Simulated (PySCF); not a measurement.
C₆H₄F₃NS.
InChI=1S/C6H4F3NS/c7-6(8,9)11-5-2-1-3-10-4-5/h1-4H

Theory: TDDFT PBE0/def2-SVPD, vertical, gas phase, core orbitals frozen in the response (PySCF). The structure is a single PBE0-D3(BJ)/def2-SVP conformer in the gas phase; no vibrational or solvent corrections. Torsions of this conformer, `[F:1][C:2]([F:3])([F:4])[S:5][c:6]1[cH:7][cH:8][cH:9][n:10][cH:11]1`: F1–C2–S5–C6 61°, C2–S5–C6–C7 -91°.

**Question.** What does the calculation give for the low-lying excited states?

**Answer.** 

```tsv
state	λ (nm)	E (eV)	f	main configurations (H = HOMO, L = LUMO)
S1	271.9	4.56	0.0019	H→L (92%)
S2	256.3	4.84	0.0028	H→L+1 (86%)
S3	239.6	5.17	0.0007	H-2→L (47%), H-1→L (40%)
S4	225.7	5.49	0.054	H-1→L (29%), H-2→L (27%), H-3→L+1 (16%)
S5	219.4	5.65	0.0004	H-2→L+1 (44%), H-1→L+1 (39%), H→L+1 (12%)
S6	203.0	6.11	0.124	H-3→L (24%), H-1→L+1 (23%), H-2→L+1 (22%)
```

The lowest singlet lies at 4.56 eV (272 nm, ultraviolet) and is very weak; its leading configuration is HOMO→LUMO (92%). The most intense listed level is S6 at 6.11 eV (203 nm, f = 0.124), 1.55 eV above S1. It is the last of those listed, so stronger ones may follow. Löwdin shares by element: HOMO nitrogen 33%, sulfur 33%, carbon 14% or more (atoms not listed hold the other 20%); LUMO carbon 56% or more, nitrogen 14% (atoms not listed hold the other 30%). Of the 6 states listed, 2 reach f = 0.01 and 1 stays under 0.0005. The listed states span 1.55 eV, and the widest gap between neighbours is 0.46 eV (S5 to S6). Weighted by f, the mean energy of these states is 5.89 eV. Singlets were solved by full linear response.

Run time: the TDDFT PBE0/def2-SVPD run behind this (15 atoms in its input) took 94 s on one thread of Arm Neoverse V1, with a peak memory of 1.2 GiB. The host was shared, so the time is rough.
